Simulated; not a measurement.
An input meant for (EtBe-mu-OH)2 (C₄H₁₂Be₂O₂) (charge 0, singlet).

```yaml
crystal:
  periodic: [false, false, false]
  atoms:
    - {symbol: Be, position_ang: [-0.845190, 0.709845, 0.348623]}
    - {symbol: Be, position_ang: [0.813714, -0.679042, -0.464670]}
    - {symbol: C, position_ang: [-2.054742, 1.750517, 0.952571]}
    - {symbol: C, position_ang: [-1.589207, 3.161904, 1.357211]}
    - {symbol: C, position_ang: [2.025659, -1.722549, -1.058948]}
    - {symbol: C, position_ang: [1.634822, -3.206493, -1.187211]}
    - {symbol: O, position_ang: [-0.743264, -0.841543, -0.073859]}
    - {symbol: O, position_ang: [0.709605, 0.874721, -0.050573]}
    - {symbol: H, position_ang: [-2.867363, 1.832662, 0.189843]}
    - {symbol: H, position_ang: [-2.561051, 1.261620, 1.819747]}
    - {symbol: H, position_ang: [-2.411356, 3.809157, 1.735822]}
    - {symbol: H, position_ang: [-0.819950, 3.129850, 2.159822]}
    - {symbol: H, position_ang: [-1.129758, 3.706783, 0.503205]}
    - {symbol: H, position_ang: [-1.358811, -1.586070, -0.078968]}
    - {symbol: H, position_ang: [2.370186, -1.342570, -2.051473]}
    - {symbol: H, position_ang: [2.934512, -1.631121, -0.416458]}
    - {symbol: H, position_ang: [1.341115, -3.643005, -0.207565]}
    - {symbol: H, position_ang: [0.766226, -3.347992, -1.867183]}
    - {symbol: H, position_ang: [2.451799, -3.848885, -1.584860]}
    - {symbol: H, position_ang: [1.333054, 1.612213, -0.025086]}
basis:
  gaussian: {orbitals: "6-31G*"}
hamiltonian: {xc: {name: PBE}}
outputs: {forces: true}
output: {forces: true}
```

```sh
$ dft run in.yaml --threads 4 --pin off --events-out ev --progress --plain --max-ram 4787MiB
```

It prints (some lines left out):

```
Error: YAML parse error: error: line 27 column 1: unknown field `outputs`, expected one of crystal, accuracy, basis, kpoints, hamiltonian, magnetization, projection, total_charge, correlation, batch, efield, external_charges, scf, relax, neb, saddle, md, ramp, phonons, dielectric, real_time, elastic, magnetic_configurations, gw, evaluate, workflow, output, checkpoint, execution
25 |   gaussian: {orbitals: "6-31G*"}
26 | hamiltonian: {xc: {name: PBE}}
27 | outputs: {forces: true}
28 | output: {forces: true}
```

**Question.** What is wrong with this run?

**Answer.** The input holds a key that doesn't belong there. The input was rejected before any iteration.

The run behind this (20 atoms in its input) lasted 0.05 s of wall time on 4 threads of Arm Neoverse V1. The host was shared with other jobs. The program was a development build.
